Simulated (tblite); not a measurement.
Computed with GFN2-xTB (tblite): harmonic, unscaled wavenumbers at the GFN2-xTB geometry, gas phase. The method is semi-empirical: single wavenumbers can be off by several per cent or more. One conformer each. Thermal functions are those of the rigid rotor and harmonic oscillator, without mixing of conformers.

Question: Order these by their zero-point energy, highest first (kcal/mol).
A. `F/C(=C\C#C)C(F)=C`
B. `FC1=CC=CC(F)=C1`
C. `N#CC1=NN=NC(Cl)=C1`
D. `FC(F)(F)CCI`
E. `C=CS(=O)(=O)C=C`

Answer: E (57.2), B (51.1), A (47.8), D (43.0), C (31.4).

```
           SMILES  atoms  mass (u)  symmetry number  modes under 300 cm⁻¹  ZPE (kcal/mol)  S translation (cal/(mol K))  S rotation  S vibration     S    Cp
  C=CS(=O)(=O)C=C     13    118.01                2                     5            57.2                         38.3        25.2         14.2  77.7  23.7
     Fc1cccc(F)c1     12    114.03                2                     2            51.1                         38.2        25.5          5.1  68.8  18.3
C#C/C=C(\F)C(=C)F     12    114.03                1                     4            47.8                         38.2        27.2         13.0  78.4  23.8
      FC(F)(F)CCI     11    223.93                1                     4            43.0                         40.2        29.0         12.8  81.9  21.3
  N#Cc1cc(Cl)nnn1     10    139.99                1                     5            31.4                         38.8        28.2         10.9  77.9  21.6
```

Entropies and Cp are for 200 K and 1 bar.

Cost: 3 of the runs behind this (GFN2-xTB harmonic vibrations; inputs of 11 to 13 atoms) took 0.26 to 0.31 s of wall time each, on one thread of various AMD EPYC, Arm Neoverse and Intel Xeon processors. The hosts were shared with other jobs, which can slow a run.
